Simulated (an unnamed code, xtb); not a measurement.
One start, two levels: C2H6OSi2 (intended: SMILES C1=C[SiH2][SiH2]O1), flat 2D drawing taken as the geometry.

```xyz
11

C      0.7976     1.0603    -1.3648
C     -0.7519     1.0584    -0.6685
Si    -0.7956    -0.1630     0.5115
Si     0.7269    -0.9159     0.5443
O      1.7116    -0.1598    -0.6153
H      1.1419     1.7224    -2.1482
H     -1.5677     1.7190    -0.9305
H     -1.1232    -1.1259     1.5730
H     -2.1818     0.2873     0.7049
H      1.9184    -1.7403     0.7935
H      0.1238    -1.7425     1.6000
```
Charge 0, spin multiplicity 1.

With GFN2-xTB as run in xtb 6.7.1 the first stationary point (minimum) lies 23.67 eV below the start; the intended bonds are there; point group Cs.

Problem. What does PBE0/def2-TZVP, restricted in the unnamed code give from the same start?

Solution. A different structure: the first stationary point (minimum of the loosely bound pieces) lies 13.30 eV below the start; it ends as a complex of C2H4OSi2 + H2 (closest contact H8···H10 3.0 Å), SMILES [H][H].c1c[siH][siH]o1; point group C1.
Bond lengths (Å): C1–C2 1.359, C1–O5 1.332, C1–H6 1.087, C2–Si3 1.821, C2–H7 1.083, Si3–Si4 2.225, Si3–H9 1.485, Si4–O5 1.708, Si4–H10 1.487, H8–H11 0.748; angles (°): C2–C1–O5 122.2, C2–C1–H6 124.5, O5–C1–H6 113.3, C1–C2–Si3 113.1, C1–C2–H7 118.7, Si3–C2–H7 128.1, C2–Si3–Si4 90.7, C2–Si3–H9 117.0, Si4–Si3–H9 132.5, Si3–Si4–O5 91.5, Si3–Si4–H10 126.2, O5–Si4–H10 104.1, C1–O5–Si4 117.9; closest contact between the pieces: H8···H10 3.03. The run left the plane of its flat start without a push: numerical noise or an electronic solution of lower symmetry broke it.
PBE0: Another start of this set ends 2.23 eV lower at this level (the intended structure, SMILES C1=C[SiH2][SiH2]O1; Cs).
PBE0: Distances between the pieces and their soft modes are only loosely converged. Bonds are judged by distance (1.2 times the sum of covalent radii, 1.32 for bridging hydrogen, 1.5 where pieces are held stiffly; atoms across a flat four-ring of two O, N, S or halogen bridges, and doubly bridged s-block atoms, are not joined).
